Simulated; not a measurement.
Method: PBE0-D3(BJ)/def2-SVP // PBE-D3(BJ)/def2-SVP. Gas-phase values, no solvent.  In the def2 sets, heavy atoms carry core potentials.

Reference species: In7P7H20 nanodot (neutral, multiplicity 1).

```yaml
LUMO: -1.44 eV
HOMO: -6.62 eV
HOMO–LUMO gap: 5.18 eV
vertical ionisation energy (Delta-SCF): 7.85 eV
```

After one change: the LUMO drops by 0.44 eV; the HOMO decreases by 0.09 eV; the HOMO–LUMO gap falls by 0.35 eV; the vertical ionisation energy (Delta-SCF) increases by 0.02 eV.

Question: Name the change that produced these shifts. The new species is one of these.
A) Al7P7H20 nanodot
B) Ga7Sb7H20 nanodot
C) C7Si7H20 nanodot
D) B7N7H20 nanodot

Answer: B, Ga7Sb7H20 nanodot
